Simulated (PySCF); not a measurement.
# NQR parameters of SMILES C[S](C)->[In]([F])([F])[F], C$_{2}$H$_{6}$F$_{3}$InS

Bonds: In1-S2 2.627 Å, In1-F11 1.951 Å, In1-F12 1.955 Å, In1-F13 1.984 Å, S2-C3 1.813 Å, S2-C4 1.813 Å. C3 carries H5, H6, H7; C4 carries H8, H9, H10.

Method: field gradients with picture change at PBE0/pcSseg-1 (x2c-TZVPall-2c with s functions decontracted on In, pcSseg-1 with s functions decontracted on S), two-component X2C with spin–orbit coupling (screened-nuclear two-electron part), no solvent, Gaussian nuclear model, PBE0-D3(BJ)/def2-SVP geometry; PySCF 2.14.0.

Quadrupole moments (barn): 115In 0.77, 33S -0.0678.

**Question.** Give Vzz, the asymmetry η and eQq/h.

**Answer.** 
```csv
nucleus,atoms,Vzz (au),η,eQq/h (MHz)
115In,In1,2.156,0.31,390.1
33S,S2,-2.014,0.79,32.1
```

**Question.** What do the heavy atoms' gradients become without picture change?

**Answer.** 
| atoms | with picture change | without |
| --- | --- | --- |
| In1 | 2.156 | 2.389 |

Vzz in au. Without picture change the untransformed operator acts on decoupled orbitals, whose amplitude near the nucleus is too large.

Timing: the PySCF run behind this (13 atoms in its input) took 4.3 min of wall time on one thread of Arm Neoverse V1, with a peak memory of 1.6 GiB. The host was shared with other jobs, which can slow a run.
